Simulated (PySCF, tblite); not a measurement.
Isomers of C6H11F3. Level: GFN2-xTB in tblite, geometry and Hessian alike; calculated harmonic values, unscaled, isolated species. Errors from tens to a few hundred cm⁻¹ against measured bands are possible. One conformer each.

Electronic energies: PBE0/pcSseg-1 single points on the GFN2-xTB geometries (PySCF, gas phase).

| SMILES | electronic energy, lowest = 0 (kJ/mol) |
| --- | --- |
| C[C@@H](CCF)CC(F)F | 69.7 |
| CC(C)CCC(F)(F)F | 1.4 |
| CC(CF)(CF)CCF | 108.9 |
| CC[C@@H](C)[C@H](F)C(F)F | 72.1 |
| CCC(C)(C)C(F)(F)F | 0.0 |
| CC[C@@](C)(CF)C(F)F | 63.0 |
| CC[C@@](C)(F)CC(F)F | 42.3 |
| C[C@@H](CF)[C@@](C)(F)CF | 91.2 |

Task: How do GFN2-xTB zero-point energies change the relative energies?

Result: 
| SMILES | ZPE (kJ/mol) | of it from modes above 1550 cm⁻¹ | electronic (kJ/mol) | with ZPE, lowest = 0 (kJ/mol) | lowest mode (cm⁻¹) | rings |
| --- | --- | --- | --- | --- | --- | --- |
| CCC(C)(C)C(F)(F)F | 426.3 | 199.8 | 0.0 | 0.0 | 56 | 0 |
| CC(C)CCC(F)(F)F | 427.1 | 198.3 | 1.4 | 2.2 | 33 | 0 |
| CC[C@@](C)(F)CC(F)F | 425.9 | 198.7 | 42.3 | 42.0 | 54 | 0 |
| CC[C@@](C)(CF)C(F)F | 426.9 | 198.0 | 63.0 | 63.7 | 34 | 0 |
| C[C@@H](CCF)CC(F)F | 428.9 | 196.8 | 69.7 | 72.4 | 46 | 0 |
| CC[C@@H](C)[C@H](F)C(F)F | 427.3 | 197.7 | 72.1 | 73.1 | 45 | 0 |
| C[C@@H](CF)[C@@](C)(F)CF | 426.5 | 198.4 | 91.2 | 91.4 | 52 | 0 |
| CC(CF)(CF)CCF | 427.0 | 196.8 | 108.9 | 109.7 | 30 | 0 |

The zero-point energies span 3.0 kJ/mol, from `CC[C@@](C)(F)CC(F)F` to `C[C@@H](CCF)CC(F)F`. The order is unchanged.

Task: And how do the electronic energies of GFN2-xTB itself compare?

Result: `CCC(C)(C)C(F)(F)F` 0.0; `CC(C)CCC(F)(F)F` 8.6; `CC[C@@](C)(F)CC(F)F` 26.0; `CC[C@@](C)(CF)C(F)F` 36.6; `C[C@@H](CCF)CC(F)F` 39.4; `CC[C@@H](C)[C@H](F)C(F)F` 51.6; `C[C@@H](CF)[C@@](C)(F)CF` 49.8; `CC(CF)(CF)CCF` 49.9 kJ/mol, lowest = 0. Against the energies above, taken from the same isomer `CCC(C)(C)C(F)(F)F`, the largest difference is 59.0 kJ/mol.

Task: What do entropy and thermal enthalpy add at 298.15 K and 1 bar (rigid rotor, harmonic oscillator, one conformer each)?

Result: 
```
                  SMILES  point group  symmetry number  S (J/(mol K))  H − H(0) (kJ/mol)  ZPE + H − H(0) − TS (kJ/mol)
       CCC(C)(C)C(F)(F)F           Cs                1          413.8              30.15                         333.0
         CC(C)CCC(F)(F)F           C1                1          425.2              29.96                         330.3
     CC[C@@](C)(F)CC(F)F           C1                1          418.4              29.98                         331.2
     CC[C@@](C)(CF)C(F)F           C1                1          421.9              30.19                         331.3
      C[C@@H](CCF)CC(F)F           C1                1          419.9              29.29                         333.0
CC[C@@H](C)[C@H](F)C(F)F           C1                1          424.8              30.12                         330.8
C[C@@H](CF)[C@@](C)(F)CF           C1                1          412.8              29.70                         333.1
           CC(CF)(CF)CCF           C1                1          423.6              29.88                         330.6
```

Wall-clock times with 20 atoms in the input, where recorded: PBE0/pcSseg-1 NMR shielding in PySCF (8 runs), 32 to 87 s each. They ran on one thread of various AMD EPYC, Arm Neoverse and Intel Xeon processors (where recorded). The times give a sense of scale. Some hosts were shared with other jobs.
